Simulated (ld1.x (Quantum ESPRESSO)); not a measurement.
# fluorine TM: all-electron and pseudo phase curves

ld1.x (Quantum ESPRESSO) 7.5 input, shortened:

```
&input
   title='F', zed=9., rel=0, dft='PZ', iswitch=3,
   config='[He] 2s2 2p3'
 /
 &inputp
   pseudotype=2, tm=.true., lloc=-1, rcloc=1.25,
   nlcc=.true.
 /
2
2S  1  0   2.00   0.00  0.50  0.50  0.0
2P  2  1   3.00   0.00  1.45  1.45  0.0
 &test
   configts(1)='2s2 2p3'
 /
```

The phase is arctan(r·u′/u) with u = r·R(r), unwrapped; energies in Ry, scanned from -7 to 5 Ry. A pole is an energy at which the radial function vanishes at the test radius. The pseudo phase is shifted by a multiple of π to meet the all-electron one at the reference energy, and phase errors are pseudo minus all-electron; the curves can meet again beyond the range given. Levels narrower than the energy grid can be missing from the lists of poles.

```tsv
channel	radius (bohr)	reference energy (Ry)	poles, all-electron	poles, pseudo	unbroken range about the reference energy with phases within 0.05 rad	phase error 1 Ry above the reference energy (rad)
s	1.60	-4.96	-4.16	-4.15	below 0.9	+0.001
p	1.60	-3.61	-2.88	-2.88	below 0.6	+0.003
```

Phases in the s channel:

```json
{"E (Ry)": "-7.00", "all-electron": "1.140", "pseudo": "1.142"}
{"E (Ry)": "-6.74", "all-electron": "1.095", "pseudo": "1.097"}
{"E (Ry)": "-6.48", "all-electron": "1.032", "pseudo": "1.033"}
{"E (Ry)": "-6.22", "all-electron": "0.933", "pseudo": "0.935"}
{"E (Ry)": "-5.96", "all-electron": "0.765", "pseudo": "0.767"}
{"E (Ry)": "-5.70", "all-electron": "0.434", "pseudo": "0.437"}
{"E (Ry)": "-5.44", "all-electron": "-0.199", "pseudo": "-0.196"}
{"E (Ry)": "-5.18", "all-electron": "-0.860", "pseudo": "-0.859"}
{"E (Ry)": "-4.92", "all-electron": "-1.218", "pseudo": "-1.218"}
{"E (Ry)": "-4.66", "all-electron": "-1.399", "pseudo": "-1.399"}
{"E (Ry)": "-4.40", "all-electron": "-1.505", "pseudo": "-1.504"}
{"E (Ry)": "-4.14", "all-electron": "-1.574", "pseudo": "-1.573"}
{"E (Ry)": "-3.88", "all-electron": "-1.624", "pseudo": "-1.623"}
{"E (Ry)": "-3.62", "all-electron": "-1.663", "pseudo": "-1.661"}
{"E (Ry)": "-3.36", "all-electron": "-1.694", "pseudo": "-1.692"}
{"E (Ry)": "-3.10", "all-electron": "-1.721", "pseudo": "-1.719"}
{"E (Ry)": "-2.84", "all-electron": "-1.746", "pseudo": "-1.743"}
{"E (Ry)": "-2.58", "all-electron": "-1.768", "pseudo": "-1.765"}
{"E (Ry)": "-2.32", "all-electron": "-1.790", "pseudo": "-1.786"}
{"E (Ry)": "-2.06", "all-electron": "-1.811", "pseudo": "-1.806"}
{"E (Ry)": "-1.80", "all-electron": "-1.833", "pseudo": "-1.827"}
{"E (Ry)": "-1.54", "all-electron": "-1.855", "pseudo": "-1.848"}
{"E (Ry)": "-1.28", "all-electron": "-1.877", "pseudo": "-1.869"}
{"E (Ry)": "-1.02", "all-electron": "-1.902", "pseudo": "-1.893"}
{"E (Ry)": "-0.76", "all-electron": "-1.929", "pseudo": "-1.917"}
{"E (Ry)": "-0.50", "all-electron": "-1.958", "pseudo": "-1.944"}
{"E (Ry)": "-0.24", "all-electron": "-1.991", "pseudo": "-1.974"}
{"E (Ry)": "0.02", "all-electron": "-2.029", "pseudo": "-2.008"}
{"E (Ry)": "0.28", "all-electron": "-2.073", "pseudo": "-2.046"}
{"E (Ry)": "0.54", "all-electron": "-2.124", "pseudo": "-2.090"}
{"E (Ry)": "0.80", "all-electron": "-2.185", "pseudo": "-2.142"}
{"E (Ry)": "1.06", "all-electron": "-2.259", "pseudo": "-2.203"}
{"E (Ry)": "1.32", "all-electron": "-2.350", "pseudo": "-2.277"}
{"E (Ry)": "1.58", "all-electron": "-2.464", "pseudo": "-2.368"}
{"E (Ry)": "1.84", "all-electron": "-2.605", "pseudo": "-2.479"}
{"E (Ry)": "2.10", "all-electron": "-2.779", "pseudo": "-2.616"}
{"E (Ry)": "2.36", "all-electron": "-2.985", "pseudo": "-2.781"}
{"E (Ry)": "2.62", "all-electron": "-3.212", "pseudo": "-2.975"}
{"E (Ry)": "2.88", "all-electron": "-3.439", "pseudo": "-3.188"}
{"E (Ry)": "3.14", "all-electron": "-3.645", "pseudo": "-3.402"}
{"E (Ry)": "3.40", "all-electron": "-3.820", "pseudo": "-3.601"}
{"E (Ry)": "3.66", "all-electron": "-3.962", "pseudo": "-3.773"}
{"E (Ry)": "3.92", "all-electron": "-4.076", "pseudo": "-3.915"}
{"E (Ry)": "4.18", "all-electron": "-4.168", "pseudo": "-4.030"}
{"E (Ry)": "4.44", "all-electron": "-4.241", "pseudo": "-4.124"}
{"E (Ry)": "4.70", "all-electron": "-4.301", "pseudo": "-4.200"}
{"E (Ry)": "4.96", "all-electron": "-4.352", "pseudo": "-4.263"}
```

The calculation behind this needed 0.9 s of wall time on one thread (processor not recorded).
